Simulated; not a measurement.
Species: Cm V. Configuration: [Xe] 4f14 5d10 5f6 6s1.75 6p6 7s0.25 (fractional occupations, a model configuration). Calculated with a radial shooting solver on a logarithmic mesh with Libxc functionals: scalar-relativistic Kohn-Sham, Wu-Cohen GGA, spin-polarised, spherical densities, point nucleus; open shells are filled with parallel spins first (spin-orbit coupling, left out, can overturn this in heavy ions).

Normalised radial functions P(r) = r R(r), r in bohr:

```
   r/bohr * 5f up, o 5f down (the largest magnitude, 1.01, reaches the edge; | marks zero, & curves that meet)
0.0006111                             &
0.0007171                             &
0.0008348                             &
0.0009718                             &
 0.001131                             &
 0.001328                             &
 0.001546                             &
 0.001799                             &
 0.002112                             &
 0.002458                             &
 0.002862                             &
 0.003332                             &
  0.00391                             &
 0.004551                             &
 0.005299                             &
 0.006218                             &
 0.007239                             &
 0.008427                             &
  0.00981                             &
  0.01151                             &
   0.0134                             &
   0.0156                             &
  0.01831                             &
  0.02132                             &
  0.02481                             &
  0.02889                             &
   0.0339                             &
  0.03947                             |&
  0.04594                             |&
  0.05392                             |&
  0.06277                             | &
  0.07307                             |  &
  0.08507                             |   &
  0.09983                             |     &
   0.1162                             |       &
   0.1353                             |         &
   0.1588                             |           &
   0.1848                             |            &
   0.2152                             |             &
   0.2505                             |            &
    0.294                             |          &
   0.3422                             |     &
   0.3984                             &
   0.4675                      &      |
   0.5443               &             |
   0.6336        *o                   |
   0.7376    &                        |
   0.8656  &                          |
    1.008  *o                         |
    1.173     &                       |
    1.377         &                   |
    1.603             &               |
    1.866                 &           |
    2.172                    o*       |
    2.549                        &    |
    2.967                          &  |
    3.454                           o*|
    4.054                            &|
    4.719                             &
    5.494                             &
    6.396                             &
    7.506                             &
    8.738                             &
```

5f up: eigenvalue -49.208 eV, 1 radial node at r = 0.400 bohr, <r> = 1.13 bohr, 90 % of the charge inside 1.76 bohr. 5f down (empty): eigenvalue -45.268 eV, 1 radial node at r = 0.400 bohr, <r> = 1.15 bohr, 90 % of the charge inside 1.81 bohr.

The run behind this took 0.39 s of wall time on one thread of Arm Neoverse V2. The host was shared with other jobs, which can slow a run.
